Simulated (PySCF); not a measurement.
All values below come from PBE-D3(BJ)/def2-TZVP // PBE0-D3(BJ)/def2-TZVP run with PySCF. All species are isolated molecules in the gas phase. 

Reference species (SMILES): `[SiH2]=C([SiH3])[SiH3]` (neutral, multiplicity 1).

```yaml
HOMO–LUMO gap: 3.40 eV
HOMO: -6.15 eV
dipole_moment: 1.86 D
```

Changed species: `[Si](=[SiH2])(C)[SiH3]`.

Predict the effect on the HOMO–LUMO gap, HOMO and dipole moment.

the HOMO–LUMO gap falls by 0.77 eV, to 2.63 eV; the HOMO goes up by 1.23 eV, to -4.92 eV; the dipole moment falls by 0.55 D, to 1.31 D.
